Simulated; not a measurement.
## Reading a saddle point

A first-order saddle point of CH₈BFO, closed shell, PBE0-D4/def2-TZVP, with one imaginary mode of 1184i cm⁻¹:

B1  (-0.703, -0.477, 0.195)
C2  (0.860, -0.627, -0.644)
H3  (-1.557, -0.177, -0.600)
H4  (-0.806, -1.563, 0.694)
H5  (-0.134, 1.440, 0.710)
O6  (-0.604, 0.590, 1.305)
H7  (0.509, 0.600, -0.507)
F8  (0.474, 1.879, -0.223)
H9  (1.427, -0.053, -1.397)
H10  (0.437, -1.435, -1.240)
H11  (1.580, -0.991, 0.083)
H12  (-1.483, 0.814, 1.623)
(Å)

Computed with an electronic-structure code (basis: def2-TZVPP and def2-QZVPP); correlated methods freeze the cores. Extrapolation: Hartree–Fock as exp(−7.88 √X), correlation as X^−2.97.

(1) Which contacts change along the imaginary mode, and what lies on either side? (A judgement: the text doesn't fix the answer.)

(2) Which side is lower, and how far does the saddle lie above each? (An estimate is asked for; the value comes from the calculation.)

The T1 diagnostic stays at or below 0.011.

## Answers

(1) By the calculation: The step is CH₅B ([BH2][CH3]) + H₂O + HF → BH₃O ([BH2][OH]) + CH₄ + HF, with the molecules in contact on both sides. Shortening one way: B1–O6, C2–H7, H5–F8; lengthening the same way: B1–C2, H5–O6, H7–F8.
```json
{"pair": "B1–O6", "one side (Å)": "1.67", "saddle (Å)": "1.54", "other side (Å)": "1.36"}
{"pair": "C2–H7", "one side (Å)": "2.12", "saddle (Å)": "1.28", "other side (Å)": "1.09"}
{"pair": "H5–F8", "one side (Å)": "1.75", "saddle (Å)": "1.20", "other side (Å)": "0.94"}
{"pair": "B1–C2", "one side (Å)": "1.60", "saddle (Å)": "1.78", "other side (Å)": "3.56"}
{"pair": "H5–O6", "one side (Å)": "0.98", "saddle (Å)": "1.14", "other side (Å)": "1.70"}
{"pair": "H7–F8", "one side (Å)": "0.94", "saddle (Å)": "1.31", "other side (Å)": "4.06"}
```

(2) By the calculation: The side with B1–O6, C2–H7, H5–F8 short is lower by 103.3 kJ/mol; the saddle lies 206.8 kJ/mol above it and 103.5 kJ/mol above the other (CCSD(T) at an estimated basis limit (MP2 extrapolated from triple and quadruple zeta, plus CCSD(T) − MP2 in triple zeta); electronic energies).

Labels in which every atom is bracketed show which atoms are joined, not bond orders.

For scale, one of the runs: CCSD(T)/def2-TZVPP, 236 basis functions, launched by `dft run in.yaml --threads 4 --pin off --events-out ev --progress --plain --max-ram 9574MiB`. Time: 2.5 min of wall clock on 4 CPU threads of an Intel Xeon; the host was shared. Peak host memory: 4.7 GiB.
